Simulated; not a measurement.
Problem. The mean radii <r> (bohr) of the occupied orbitals of an atom or ion are listed with their occupations. Calculated with a radial shooting solver on a logarithmic mesh with Libxc functionals: Dirac Kohn-Sham, relativistic LDA (MacDonald-Vosko exchange, VWN5 correlation), spin-unpolarised, spherical densities, finite nucleus; Fermi nuclear charge, rms radius of each element as measured or else 0.836 A^(1/3) + 0.57 fm.

| orbital | occ. | <r> |
|---|---|---|
| 1s1/2 | 2 | 0.01169 |
| 2s1/2 | 2 | 0.04811 |
| 2p1/2 | 2 | 0.03829 |
| 2p3/2 | 4 | 0.04990 |
| 3s1/2 | 2 | 0.1259 |
| 3p1/2 | 2 | 0.1174 |
| 3p3/2 | 4 | 0.1381 |
| 3d3/2 | 4 | 0.1183 |
| 3d5/2 | 6 | 0.1242 |
| 4s1/2 | 2 | 0.2711 |
| 4p1/2 | 2 | 0.2675 |
| 4p3/2 | 4 | 0.3068 |
| 4d3/2 | 4 | 0.2996 |
| 4d5/2 | 6 | 0.3108 |
| 4f5/2 | 6 | 0.2921 |
| 4f7/2 | 8 | 0.2974 |
| 5s1/2 | 2 | 0.5467 |
| 5p1/2 | 2 | 0.5610 |
| 5p3/2 | 4 | 0.6418 |
| 5d3/2 | 4 | 0.6939 |
| 5d5/2 | 6 | 0.7202 |
| 6s1/2 | 2 | 1.146 |
| 6p1/2 | 2 | 1.234 |
| 6p3/2 | 3 | 1.420 |
| 5f5/2 | 6 | 0.9058 |
| 5f7/2 | 4 | 0.9249 |

Name the element and its charge.

Solution. Z = 102, nobelium, charge +7: No7+ in [Hg] 5f(5/2: 6, 7/2: 4) 6p(1/2: 2, 3/2: 3). The 1s radius gives Z: for a bare nucleus <r> = (2 gamma + 1)/(2Z) with gamma = sqrt(1 - (Z/c)^2), 0.01145 bohr for Z = 102, and screening makes it slightly larger (0.01169 here). The occupations add up to 95, and the charge is Z minus that.

The run behind this took 0.14 s (wall time) on one thread (processor not recorded).
